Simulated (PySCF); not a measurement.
**Structure from NMR data**

An unknown has the formula C5H9FO3Si. Its calculated NMR data are:

1H NMR (400 MHz, computed): δ 6.75 (m, 1H), 6.36 (m, 1H), 4.77 (s, 3H), 3.55 (m, 1H), 2.40 (s, 3H).

13C{1H} NMR (computed): δ 207.8, 113.9, 99.7, 63.7, 32.4.

PySCF 2.14.0 with density-fitted response routines calculation with shieldings: GIAO PBE0/pcSseg-1 and GFN2-xTB structure; single conformer, non-relativistic Hamiltonian, gas phase, equivalent nuclei averaged.

δ = σ(ref) − σ, references computed at the same level: 1H and 13C against TMS.

Propose a structure and justify it.

Results:


The formula gives 2 degrees of unsaturation (1 ring in the answer). 5 carbon signals for 5 carbons: no two carbons are equivalent. Carbon types of the structure: 1 × C, 3 × CH, 1 × CH3, leaving 3 H on heteroatoms. δC 207.8: ketone carbonyl carbon; low-lying n→π* states of the double bond to the heteroatom give a large paramagnetic term (-269 ppm). δC 113.9: sp3 CH bonded to F and O; 2 electronegative neighbours deshield it. δC 99.7: sp3 carbon bearing two oxygens; 2 electronegative neighbours deshield it. δC 63.7: sp3 CH α to a carbonyl. δH 6.75: hydrogen on an sp3 CH bonded to F and O; its carbon carries F and O, which withdraws density. δH 6.36: hydrogen on an sp3 carbon bearing two oxygens; its carbon carries O, which withdraws density. δH 2.40: hydrogen on a methyl carbon α to a carbonyl; α to C=O.

Structure: SMILES CC(=O)[C@@H]1[C@H](O[SiH3])O[C@H]1F.

The shifts were computed for this structure.

Splittings by 19F in the carbon and heteronuclear signals aren't shown, as no couplings were computed. Shifts are as computed. Against solution values, carbons near 30 ppm lie about +3 ppm off and those near 130 ppm about +5 ppm. Of 1309 compounds with measured shifts, 239 miss one by over three times the rms of a fit or turn the order of signals round; such compounds aren't used in these exercises. Multiplicities follow the n + 1 count of equivalent neighbours, as no J values were calculated; m marks all less simple cases, F and P coupling included.

Time and hardware: the PBE0/pcSseg-1 NMR shielding run behind this (19 atoms in its input) needed 69 s (wall time) on one thread of Arm Neoverse V1, with a peak memory of 1.1 GiB. The host was shared with other jobs, which can slow a run.
